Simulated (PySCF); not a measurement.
Compound: C₂H₁₀BNO.
Atom-mapped SMILES: `[CH3:1][CH2:2][O:3][BH2-:4][NH3+:5]` (hydrogens: H6, H7, H8 on C1; H9, H10 on C2; H11, H12 on B4; H13, H14, H15 on N5)

Method used: PySCF, PBE0-D3(BJ)/def2-SVP geometry optimisation, gas phase.

Problem. What internal coordinates does the optimisation give?

Solution. 
| bond | length (Å) | order |
| --- | --- | --- |
| C1–C2 | 1.513 | single |
| C2–O3 | 1.391 | single |
| O3–B4 | 1.423 | single |
| B4–N5 | 1.686 | single |
| C1–H6, C1–H7, C1–H8 | 1.101 | single |
| C2–H9, C2–H10 | 1.112 | single |
| B4–H11, B4–H12 | 1.231 | single |
| N5–H13, N5–H14, N5–H15 | 1.021 | single |

Bonds in one row agree within 0.01 Å and their mean is given. Orders are formal, as drawn. A selection of angles:
| angle | degrees |
| --- | --- |
| C2–C1–H6 | 111.3 |
| C2–C1–H7 | 110.1 |
| H6–C1–H7 | 108.6 |
| H7–C1–H8 | 107.7 |
| C1–C2–O3 | 109.9 |
| C1–C2–H9 | 110.2 |
| O3–C2–H9 | 110.7 |
| H9–C2–H10 | 105.6 |
| C2–O3–B4 | 119.3 |
| O3–B4–N5 | 105.9 |
| O3–B4–H11 | 112.6 |
| O3–B4–H12 | 116.1 |
| N5–B4–H11 | 102.2 |
| N5–B4–H12 | 103.4 |
| H11–B4–H12 | 114.7 |
| B4–N5–H13 | 111.2 |
| B4–N5–H14 | 108.5 |
| H13–N5–H14 | 108.7 |
| H13–N5–H15 | 108.4 |

Torsions: C1–C2–O3–B4 -168° (antiperiplanar); C2–O3–B4–N5 -86° (synclinal). The mirror-image conformer, all signs reversed, is as good.

B4 (four-coordinate boron) is distorted tetrahedral (angles from 102.2° to 116.1°). N5 (nitrogen bonded to B and 3 H) is tetrahedral (angles from 107.9° to 112.0°). Of the pairs four or more bonds apart, H9···H12 is among the closest relative to their van der Waals radii: 2.41 Å, 100 % of the sum of Bondi's values.

Point group: C1 (no symmetry element, even within 0.4 Å). PBE0-D3(BJ)/def2-SVP frequencies: not computed here. One conformer, not necessarily the lowest.

Cost: the PBE0-D3(BJ)/def2-SVP geometry optimisation behind this (15 atoms in its input) took 37 s (wall time) on one thread of Arm Neoverse V2, with a peak memory of 0.51 GiB. The host was shared, so the time is rough.
